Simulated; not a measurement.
`B[CH2][SnH2][F]` + H₂S → `[F][SnH2][SH]` + `BC`  (ligand exchange at the Sn–C bond)

Calculated with an electronic-structure code (gas phase, PBE0-D4/def2-TZVP geometries, no zero-point term in ΔE). CCSD(T)/CBS adds triple-zeta CCSD(T) − MP2 to the extrapolated MP2 energy (def2 sets, frozen cores). This one scheme is used for every species. Functionals use def2-TZVPP. B3LYP here is the variant with VWN-RPA as its local correlation; programs differ in this. def2 core potentials past Kr. For Sn outer-core shells are correlated without core-valence functions, which leaves a few kJ/mol of doubt a bond. One conformer a species, not always the lowest.

`B[CH2][SnH2][F]`:

Cartesian coordinates in Å:
```
B -1.318 -0.250 0.818
C -0.745 0.673 -0.242
Sn 1.188 -0.300 -0.476
F 2.382 0.923 0.411
H -1.071 -0.071 1.976
H -1.935 -1.229 0.501
H -1.174 0.657 -1.245
H -0.427 1.675 0.053
H 1.431 -1.789 0.312
H 1.671 -0.289 -2.108
```

H₂S:

```xyz
3

S     0.387    0.264    0.405
H     0.367   -0.920   -0.224
H    -0.754    0.656   -0.181
```

`[F][SnH2][SH]`:

Z-matrix (Å, degrees):
```
Sn
S 1 2.380
F 1 1.924 2 107.4
H 1 1.696 2 109.0 3 -113.5
H 1 1.699 2 112.1 3 113.4
H 2 1.344 1 93.3 3 -79.4
```

`BC`:

Cartesian coordinates in Å:
```
B -0.595 -0.553 -0.337
C 0.503 0.398 0.199
H -1.406 -0.171 -1.133
H -0.700 -1.671 0.083
H 0.780 1.214 -0.471
H 0.022 0.877 1.071
H 1.396 -0.095 0.588
```

```csv
level,ΔE (eV)
ωB97M-V,-0.52
PBE,-0.54
B3LYP,-0.59
MP2/def2-TZVPP,-0.44
```

Problem. What does CCSD(T)/CBS give? (Best estimate.)

Solution. The program gave: -0.48 eV. The listed levels differ from it by -0.04, -0.06, -0.11, 0.04 eV.

Largest T1 diagnostic among the species: 0.013.

The D4 term adds +0.04 eV with B3LYP and +0.02 eV with PBE0; it sums over pairs of atoms, weighted by their polarisabilities, and B3LYP, whose exchange is more repulsive, gets the larger term. In def2-TZVPP, CCSD(T) changes the Hartree–Fock value by +0.25 eV (the triples alone add +0.03 eV) and MP2 changes it by +0.25 eV.

CCSD(T)/CBS has its own doubt, a few kJ/mol and more with outer-core shells, so smaller differences from it don't rank the levels.

Wall times of runs on species here (3 to 10 atoms): PBE0-D4/def2-TZVPP single point (4 runs), 0.25 to 1.7 s each on 2 to 4 threads; B97M-V/def2-TZVPP single point (3 runs), 0.55 to 4.5 s each on 2 threads; CCSD(T)/def2-TZVPP single point (4 runs), 0.3 to 37 s each on 2 to 4 threads, plus one NVIDIA H100 GPU for one of the runs; wB97M-V/def2-TZVPP single point (4 runs), 0.7 to 7 s each on 2 to 4 threads; PBE0-D4/def2-TZVP relaxation (4 runs), 0.6 to 24 s each on 2 to 4 threads; PBE0-D4/def2-TZVP vibrational analysis (3 runs), 2.9 to 50 s each on 2 threads. They ran on AMD EPYC 7R13 or Intel Xeon 6975P-C (where recorded). Some hosts and some GPUs were shared, and the program was a development build.
